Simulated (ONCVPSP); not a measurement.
## LDA (Perdew-Wang 92) ONCV dataset for Tm, scalar-relativistic all-electron reference.

Input for ONCVPSP 4.0.1:

```
# ATOM AND REFERENCE CONFIGURATION
# atsym  z   nc   nv     iexc    psfile
  Tm 69.00    9    4  -001012      upf
#
#   n    l    f
    1    0    2.00
    2    0    2.00
    2    1    6.00
    3    0    2.00
    3    1    6.00
    3    2   10.00
    4    0    2.00
    4    1    6.00
    4    2   10.00
    4    3   13.00
    5    0    2.00
    5    1    6.00
    6    0    2.00
#
# PSEUDOPOTENTIAL AND OPTIMIZATION
# lmax
    3
#
#   l,   rc,      ep,       ncon, nbas, qcut
    0    1.80    0.00    3    6    5.00
    1    1.35    0.00    4    7    7.20
    2    1.05    0.32    4    9    8.40
    3    1.05    0.00    3    8   14.70
#
# LOCAL POTENTIAL
# lloc, lpopt,  rc(5),   dvloc0
    2    5    1.05    0.00
#
# VANDERBILT-KLEINMAN-BYLANDER PROJECTORs
# l, nproj, debl
    0    2    3.50
    1    3    1.70
    2    0    1.50
    3    2    1.50
#
# MODEL CORE CHARGE
# icmod, fcfact, rcfact
    3    4.00    1.15
#
# LOG DERIVATIVE ANALYSIS
# epsh1, epsh2, depsh
   -3.00    5.00    0.02
#
# OUTPUT GRID
# rlmax, drl
    6.00    0.01
#
# TEST CONFIGURATIONS
# ncnf
    4
# nvcnf
#   n    l    f
    4
    4    3   13.00
    5    0    2.00
    5    1    6.00
    6    0    1.00
#
    4
    4    3   13.00
    5    0    2.00
    5    1    6.00
    6    0    0.00
#
    4
    4    3   12.00
    5    0    2.00
    5    1    6.00
    6    0    0.00
#
    4
    4    3   13.00
    5    0    2.00
    5    1    5.00
    6    0    2.00
#
```

Command:

```bash
oncvpsp.x < Tm.dat > Tm.out
```

Resulting log (shortened: citation, most of the input echo, consistency checks and plot data are left out):

```
ONCVPSP  (Optimized Norm-Conservinng Vanderbilt PSeudopotential)
scalar-relativistic version 4.0.1

#   n    l    f        energy (Ha)
    1    0    2.00    -2.1769974E+03
    2    0    2.00    -3.6733388E+02
    2    1    6.00    -3.2445350E+02
    3    0    2.00    -8.2536025E+01
    3    1    6.00    -6.9553351E+01
    3    2   10.00    -5.3497586E+01
    4    0    2.00    -1.6236382E+01
    4    1    6.00    -1.1968239E+01
    4    2   10.00    -6.3009600E+00
    4    3   13.00    -1.2195142E-01
    5    0    2.00    -1.9678123E+00
    5    1    6.00    -9.9431410E-01
    6    0    2.00    -1.4817348E-01

Reference configufation results
  iterations    37
  all-electron total energy (Ha)   -1.35590278D+04

Begin loop to  construct optimized pseudo wave functions
and semi-local pseudopoentials for all angular momenta

Calculating optimized projector #   1

 for l=   0

    Fraction of norm inside rc  0.906644
    Optimizing pswf for qcut=   4.99 a_B^-1,  ecut=  12.47 Ha
    Residual kinetic energy error=  2.90D-04 Ha

    Energy error per electron        Cutoff
         Ha          eV             Ha
         0.01000     0.27211        6.98
         0.00100     0.02721       10.72
         0.00010     0.00272       26.95
         0.00001     0.00027       59.11

Calculating optimized projector #   2

 for l=   0

    Fraction of norm inside rc  0.038640
    Optimizing pswf for qcut=   4.99 a_B^-1,  ecut=  12.47 Ha
    Residual kinetic energy error=  1.43D-04 Ha

    Energy error per electron        Cutoff
         Ha          eV             Ha
         0.01000     0.27211        2.94
         0.00100     0.02721        9.58
         0.00010     0.00272       13.60
         0.00001     0.00027       33.45

   Wellstate for l =  1  n =  6
     eigenvalue =   0.7057
     asymptotic potential =   1.2057
     half-point radius =  2.9872

   Wellstate for l =  1  n =  7
     eigenvalue =   2.4057
     asymptotic potential =   2.9057
     half-point radius =  3.2006

Calculating optimized projector #   1

 for l=   1

    Fraction of norm inside rc  0.453111
    Optimizing pswf for qcut=   7.21 a_B^-1,  ecut=  26.00 Ha
    Residual kinetic energy error=  4.76D-04 Ha

    Energy error per electron        Cutoff
         Ha          eV             Ha
         0.01000     0.27211       17.95
         0.00100     0.02721       24.03
         0.00010     0.00272       56.75
         0.00001     0.00027       78.20

Calculating optimized projector #   2

 for l=   1

    Fraction of norm inside rc  0.113493
    Optimizing pswf for qcut=   7.21 a_B^-1,  ecut=  26.00 Ha
    Residual kinetic energy error=  2.77D-04 Ha

    Energy error per electron        Cutoff
         Ha          eV             Ha
         0.01000     0.27211       15.57
         0.00100     0.02721       22.49
         0.00010     0.00272       43.99
         0.00001     0.00027      107.40

Calculating optimized projector #   3

 for l=   1

    Fraction of norm inside rc  0.069578
    Optimizing pswf for qcut=   7.21 a_B^-1,  ecut=  26.00 Ha
    Residual kinetic energy error=  5.39D-04 Ha

    Energy error per electron        Cutoff
         Ha          eV             Ha
         0.01000     0.27211       17.35
         0.00100     0.02721       24.44
         0.00010     0.00272       32.70
         0.00001     0.00027      143.75

   Wellstate for l =  2  n =  5
     eigenvalue =   0.3200
     asymptotic potential =   0.8200
     half-point radius =  2.1945

Calculating optimized projector #   1

 for l=   2

    Fraction of norm inside rc  0.075432
    Optimizing pswf for qcut=   8.40 a_B^-1,  ecut=  35.24 Ha
    Residual kinetic energy error=  3.62D-02 Ha

    Energy error per electron        Cutoff
         Ha          eV             Ha
         0.01000     0.27211      125.41
         0.00100     0.02721      274.00
         0.00010     0.00272      355.77
         0.00001     0.00027      539.61

   Wellstate for l =  3  n =  5
     eigenvalue =   1.3780
     asymptotic potential =   1.8780
     half-point radius =  2.9445

Calculating optimized projector #   1

 for l=   3

    Fraction of norm inside rc  0.780952
    Optimizing pswf for qcut=  14.68 a_B^-1,  ecut= 107.79 Ha
    Residual kinetic energy error=  1.93D-04 Ha

    Energy error per electron        Cutoff
         Ha          eV             Ha
         0.01000     0.27211       87.68
         0.00100     0.02721       98.51
         0.00010     0.00272      228.76

Calculating optimized projector #   2

 for l=   3

    Fraction of norm inside rc  0.065345
    Optimizing pswf for qcut=  14.68 a_B^-1,  ecut= 107.79 Ha
    Residual kinetic energy error=  4.46D-05 Ha

    Energy error per electron        Cutoff
         Ha          eV             Ha
         0.01000     0.27211       80.24
         0.00100     0.02721       93.85
         0.00010     0.00272      104.09
         0.00001     0.00027      157.67

Construct Vanderbilt / Kleinmman-Bylander projectors

B matrix Hermiticity error, ll=   0
   1   2    1.6471E-04

  Orthonormal projector coefficients -1.4455E+03  1.4343E+01

B matrix Hermiticity error, ll=   1
   1   2    2.3715E-04
   1   3   -4.3477E-04
   2   3    1.3023E-04

  Orthonormal projector coefficients -6.5848E+01 -2.1389E+01  1.0590E+01

B matrix Hermiticity error, ll=   3
   1   2    3.8043E-04

  Orthonormal projector coefficients -2.5586E+01 -1.2336E+01

Model core correction analysis
  based on d2Exc/dn_idn_j

d2excae - all-electron derivatives

   -1.911965D-02   -1.170529D-02   -8.901063D-03   -1.274664D-03
   -1.170515D-02   -2.358718D-02   -2.078357D-02   -1.642537D-03
   -8.900930D-03   -2.078354D-02   -2.130585D-02   -3.330903D-03
   -1.274440D-03   -1.642473D-03   -3.330429D-03   -2.529807D-02

d2excps - pseudofunction derivatives with no core correction

   -3.745224D-02   -1.986432D-02   -1.131117D-02   -1.835380D-03
   -1.986437D-02   -2.322163D-02   -2.055520D-02   -1.704002D-03
   -1.131107D-02   -2.055506D-02   -2.296154D-02   -3.298146D-03
   -1.835174D-03   -1.703956D-03   -3.297673D-03   -2.530698D-02

rms 2nd derivative error    5.502624E-03

rmatch, rhocmatch    0.6884   49.4599

Teter function model core charge with specified parameters

d2excps - pseudofunction derivatives with core correction

   -2.946523D-02   -1.698700D-02   -1.069792D-02   -1.614859D-03
   -1.698696D-02   -2.135928D-02   -2.022638D-02   -1.559962D-03
   -1.069779D-02   -2.022624D-02   -2.280851D-02   -3.276388D-03
   -1.614642D-03   -1.559892D-03   -3.275915D-03   -2.529569D-02

rms 2nd derivative error    3.329566E-03

Pseudoatom total energy -211.855176

Diagnostic tests using Vanderbilt-Kleinman-Bylander pseudopotentials
  1 or more projectors used as specified by nproj input data

   l    rcore       rmatch      e in        delta e   norm test  slope test

   0   1.8035445   1.8583040  -1.9678123   0.0000538   1.0001408   1.0001622
   0   1.8035445   1.8583040  -0.1481735   0.0000022   1.0000374   1.0000339

   1   1.3533926   1.3944845  -0.9943141  -0.0000117   1.0001165   1.0001522
   1   1.3533926   1.3944845   0.7056859  -0.0000009   1.0003603   1.0003603
   1   1.3533926   1.3944845   2.4056859  -0.0000113   1.0005029   1.0005029

   2   1.0527097   1.0846722   0.3200000   0.0000858   1.0000094   1.0000094

   3   1.0527097   1.0846722  -0.1219514  -0.0002221   1.0003044   1.0000826
   3   1.0527097   1.0846722   1.3780486   0.0000179   1.0005755   1.0005755

 Testing for bound ghosts
   n   l    E NL Schr. Eq   E Basis Diag.   E Cutoff

       0                     -572.851990     39.38  WARNING - GHOST(-)
       0                       -2.353205     39.38  WARNING - GHOST(-)
   1   0       -1.967759       -0.175738     39.38
   2   0       -0.148171        0.541253     39.38

       1                      -10.869062    164.58  WARNING - GHOST(-)
   2   1       -0.994326       -0.972068    164.58

   4   3       -0.122174       -0.113805    350.84

 Testing for highly-localized positive-energy ghosts
       l    <radius>/rc     E Basis Diag.   E Cutoff

       0        0.870013       27.560980     39.38  WARNING - GHOST(+)

       1        0.677671       14.884884    164.58  WARNING - GHOST(+)

Test configuration 0

   n   l     f        eae           eps        diff
   1   0  2.0000-2176.99741187
   2   0  2.0000 -367.33387526
   2   1  6.0000 -324.45349987
   3   0  2.0000  -82.53602471
   3   1  6.0000  -69.55335117
   3   2 10.0000  -53.49758609
   4   0  2.0000  -16.23638249
   4   1  6.0000  -11.96823905
   4   2 10.0000   -6.30096001
   4   3 13.0000   -0.12195142   -0.12217356   -2.22D-04
   5   0  2.0000   -1.96781231   -1.96775852    5.38D-05
   5   1  6.0000   -0.99431410   -0.99432581   -1.17D-05
   6   0  2.0000   -0.14817348   -0.14817123    2.25D-06

    Total energies and differences
      AE_ref= -1.35590278D+04  AE_tst= -1.35590278D+04  dif=  0.00D+00
      PS_ref= -2.11855176D+02  PS_tst= -2.11855176D+02  dif=  6.54D-13
      PSP excitation error= -6.54D-13

Test configuration 1

   n   l     f        eae           eps        diff
   1   0  2.0000-2177.24586455
   2   0  2.0000 -367.58132475
   2   1  6.0000 -324.70108999
   3   0  2.0000  -82.78208857
   3   1  6.0000  -69.79944289
   3   2 10.0000  -53.74381030
   4   0  2.0000  -16.48304335
   4   1  6.0000  -12.21512209
   4   2 10.0000   -6.54815213
   4   3 13.0000   -0.36969201   -0.37032284   -6.31D-04
   5   0  2.0000   -2.21837248   -2.21774984    6.23D-04
   5   1  6.0000   -1.24410605   -1.24390997    1.96D-04
   6   0  1.0000   -0.34698159   -0.34690582    7.58D-05

    Total energies and differences
      AE_ref= -1.35590278D+04  AE_tst= -1.35587814D+04  dif=  2.46D-01
      PS_ref= -2.11855176D+02  PS_tst= -2.11609762D+02  dif=  2.45D-01
      PSP excitation error=  9.83D-04

Test configuration 2

   n   l     f        eae           eps        diff
   1   0  2.0000-2177.53512883
   2   0  2.0000 -367.86858245
   2   1  6.0000 -324.98855735
   3   0  2.0000  -83.06703436
   3   1  6.0000  -70.08442916
   3   2 10.0000  -54.02900855
   4   0  2.0000  -16.76891795
   4   1  6.0000  -12.50134074
   4   2 10.0000   -6.83483951
   4   3 13.0000   -0.65694557   -0.65848242   -1.54D-03
   5   0  2.0000   -2.50962766   -2.50823932    1.39D-03
   5   1  6.0000   -1.53324501   -1.53272878    5.16D-04

    Total energies and differences
      AE_ref= -1.35590278D+04  AE_tst= -1.35583289D+04  dif=  6.99D-01
      PS_ref= -2.11855176D+02  PS_tst= -2.11157413D+02  dif=  6.98D-01
      PSP excitation error=  1.16D-03

Test configuration 3

psatom: WARNING lschvkbb convergence error n,l,iter=   4   3   3
ea(ii),et,emin,emax -1.221736E-01 -1.343909E-01 -1.343909E-01 -1.343909E-01
run_config: WARNING for fully non-local PS atom, stg. 1
 WARNING no output for configuration 4

Test configuration 4

   n   l     f        eae           eps        diff
   1   0  2.0000-2177.45803878
   2   0  2.0000 -367.78061417
   2   1  6.0000 -324.90216078
   3   0  2.0000  -82.96791524
   3   1  6.0000  -69.98559559
   3   2 10.0000  -53.93095776
   4   0  2.0000  -16.67384013
   4   1  6.0000  -12.40763242
   4   2 10.0000   -6.74264454
   4   3 13.0000   -0.56118818   -0.55994590    1.24D-03
   5   0  2.0000   -2.40853826   -2.40577569    2.76D-03
   5   1  5.0000   -1.41584230   -1.41714652   -1.30D-03
   6   0  2.0000   -0.40414899   -0.40389240    2.57D-04

    Total energies and differences
      AE_ref= -1.35590278D+04  AE_tst= -1.35578283D+04  dif=  1.20D+00
      PS_ref= -2.11855176D+02  PS_tst= -2.10654912D+02  dif=  1.20D+00
      PSP excitation error= -8.20D-04
```

Note: ghosts flagged at negative energy: s at -15588.1 eV, s at -64.0 eV, p at -295.8 eV; GHOST(+) flagged for p at 405.0 eV. A true bound ghost makes a file unfit for plane-wave use.

The run took about 6.6 s on one core of a shared server CPU.
